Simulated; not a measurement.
Reactions of `[CH3][Cd][CH](C)C`.

Calculated with an electronic-structure code (gas phase, PBE0-D4/def2-TZVP geometries, no zero-point term in ΔE). CCSD(T)/CBS adds triple-zeta CCSD(T) − MP2 to the extrapolated MP2 energy (def2 sets, frozen cores). This one scheme is used for every species, atoms too. Functionals use def2-TZVPP. No spin–orbit coupling; open shells (•) take unrestricted orbitals. Spin–orbit coupling would lower the free atoms: a little for C. def2 core potentials past Kr. For Br, Cd outer-core shells are correlated without core-valence functions, so the limit isn't a true one: a few kJ/mol of doubt a bond, and 10 to 20 or more in all where bonds break to atoms. Scalar relativity is left out up to krypton. Each species was taken in one conformer, which may not be the lowest.

```csv
reaction,ωB97M-V (kJ/mol),LDA (SPW92) (kJ/mol),CCSD(T)/CBS(def2) (kJ/mol)
`[CH3][Cd][CH](C)C` + tert-butanol → `[CH3][Cd][O]C(C)(C)C` + propane,-64,-56,-64
`[CH3][Cd][CH](C)C` → 4 C• + Cd (atom) + 10 H•,5347,6032,5326
`[CH3][Cd][CH](C)C` + `CBNC` → `CBN(C)C` + `C[CH2][Cd][CH3]`,18,14,19
`[CH3][Cd][CH](C)C` → `C[CH2][Cd][CH3]` + `[CH2]` (triplet),429,502,428
`[CH3][Cd][CH](C)C` + HBr → `[CH3][Cd][Br]` + propane,-209,-185,-206
`[CH3][Cd][CH](C)C` + H₂S → `[CH3][Cd][SH]` + propane,-146,-134,-144
`[CH3][Cd][CH](C)C` + HCl → `[CH3][Cd][Cl]` + propane,-187,-166,-183
`[CH3][Cd][CH](C)C` + H₂ → `C[CH2][Cd][CH3]` + CH₄,-78,-70,-75
`[CH3][Cd][CH](C)C` + NH₃ → `C[CH](C)[Cd][NH2]` + CH₄,-19,-20,-21
`[CH3][Cd][CH](C)C` + `CCCCO` → `CCC(C)CO` + `C[CH2][Cd][CH3]`,-14,-15,-12
```

Largest T1 diagnostic: 0.015, for Cd (atom).

Wall-clock times of runs on species here (2 to 19 atoms): PBE0-D4/def2-TZVPP single point (20 runs), 0.05 to 15 s each on 2 to 4 threads, plus one NVIDIA H100 GPU for 3 of the runs; PBE0-D4/def2-TZVP vibrational analysis (16 runs), 0.15 s to 3.7 min each on 2 to 4 threads, plus one NVIDIA H100 GPU for 2 of the runs. They ran on AMD EPYC 7R13 or Arm Neoverse V1 (where recorded). Some hosts and some GPUs were shared with other jobs. The program was a development build.
